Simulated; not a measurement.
Reactions of C4H6F2, SMILES `CC(=CF)CF`.

Isolated molecules relaxed with PBE0-D4/def2-TZVP; ΔE leaves out vibrations. CBS: MP2 limit from def2 TZ/QZ plus the TZ coupled-cluster correction, frozen cores. This one scheme is used for every species. Double bonds are as drawn, so ΔE can hold a change between cis and trans. DFT in def2-TZVPP. Each species was taken in one conformer, which may not be the lowest.

| reaction | PBE-D4 (kcal/mol) | PBE0-D4 (kcal/mol) | ωB97M-V (kcal/mol) | CCSD(T)/CBS(def2) (kcal/mol) |
| --- | --- | --- | --- | --- |
| `C/C(=C/F)CF` + `CC(=O)OC(C)(C)C` → `CCC(C)(C)OC(C)=O` + `F/C=C\CF` | 4.1 | 4.0 | 3.6 | 3.5 |
| `C/C(=C/F)CF` + HCl → `C/C(Cl)=C/F` + fluoromethane | 7.6 | 8.5 | 9.3 | 9.2 |
| `C/C(=C/F)CF` + H–F → `C/C(F)=C\F` + fluoromethane | 12.2 | 13.2 | 12.7 | 15.7 |
| `C/C(=C/F)CF` + `OC(F)Cl` → `FCOC(F)Cl` + `C/C=C\F` | 8.3 | 8.2 | 7.4 | 7.8 |
| `C/C(=C/F)CF` → `C/C=C\F` + `[CH]F` | 93.5 | 95.5 | 89.3 | 89.7 |
| `C/C(=C/F)CF` + H₂ → `C=C(C)CF` + H–F | -19.7 | -22.1 | -21.5 | -24.6 |
| `C/C(=C/F)CF` → `CC/C(F)=C\F` | 1.2 | 1.4 | 1.5 | 2.1 |
| `C/C(=C/F)CF` + H₂O → `C/C(=C/F)CO` + H–F | 0.7 | 0.4 | 1.1 | 0.1 |
| `C/C(=C/F)CF` + H₂ → `F/C=C\CF` + CH₄ | -12.6 | -13.2 | -13.4 | -13.1 |
| `C/C(=C/F)CF` + `CO[Si](N)(F)F` → `CN[Si](F)(F)OC` + `F/C=C\CF` | 12.2 | 12.4 | 12.6 | 12.9 |

Largest T1 diagnostic: 0.018, for `[CH]F`.

Wall times of runs on species here (2 to 23 atoms): PBE-D4/def2-TZVPP single point (21 runs), 0.1 to 25 s each on 2 to 5 threads, plus one NVIDIA H100 GPU for 3 of the runs; PBE0-D4/def2-TZVP vibrational analysis (15 runs), 0.15 s to 3.1 min each on 2 to 4 threads. They ran on various AMD EPYC and Arm Neoverse processors (where recorded). Some hosts and some GPUs were shared, so the times are rough. The program was a development build.
